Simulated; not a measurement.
Results of a calculation; reference values are marked as such.
Species: Bi4+. Configuration: [Xe] 4f14 5d10 6s1. Level of theory: scalar-relativistic Kohn-Sham, PBEsol, spin-polarised, spherical densities, point nucleus; open shells are filled with parallel spins first (spin-orbit coupling, left out, can overturn this in heavy ions) (a radial shooting solver on a logarithmic mesh with Libxc functionals).

Radial electron density D(r) = 4 pi r^2 rho(r):

r (bohr)  D(r) (e/bohr)  spin D(r)
0.001485          22.82    0.00290
0.001729          27.89    0.00351
0.001997          33.52    0.00417
0.002324          40.38    0.00496
0.002706          48.22    0.00582
0.003125          56.49    0.00669
0.003638          65.98    0.00760
0.004201          75.46    0.00842
0.004891          85.61    0.00913
0.005694          95.35    0.00958
0.006576          103.6    0.00964
0.007656          110.5    0.00919
0.008912          115.0    0.00812
0.01029           116.5    0.00653
0.01198           115.1    0.00436
0.01395           111.4    0.00205
0.01611           107.0   0.000265
0.01875           103.5  -0.000453
0.02183           103.6   0.000816
0.02521           108.7    0.00427
0.02935           119.8    0.00994
0.03417           134.7     0.0162
0.03947           148.4     0.0201
0.04594           157.2     0.0193
0.05349           156.1     0.0121
0.06177           146.3    0.00154
0.07191           132.5   -0.00693
0.08305           124.2   -0.00521
0.09668           126.8    0.00957
0.1126            138.6     0.0293
0.13              147.9     0.0374
0.1513            143.7     0.0249
0.1762            122.9    0.00324
0.2035            98.78   0.000728
0.2369            84.94     0.0303
0.2757            88.60     0.0642
0.3184            98.16     0.0580
0.3707            98.63     0.0116
0.4316            83.15   -0.00832
0.4984            61.02     0.0510
0.5802            41.50      0.154
0.6755            31.31      0.180
0.7801            27.66     0.0804
0.9082            24.88    -0.0528
1.057             20.42    -0.0330
1.221             15.06      0.194
1.421             9.714      0.534
1.642             5.816      0.757
1.911             3.071      0.761
2.225             1.448      0.565
2.569            0.6216      0.328
2.991            0.2130      0.141
3.482           0.05798     0.0449
4.022           0.01293     0.0111
4.682          0.001877    0.00172
5.45          0.0001788   0.000170

D(r) has 4 maxima, at r = 0.0104, 0.0490, 0.135, 0.345 bohr, and minima at 0.0203, 0.0871, 0.247 bohr, inside which lie 1.88, 11.01, 30.12 electrons.

Run time: the run behind this took 0.31 s (wall time) on one thread (processor not recorded).
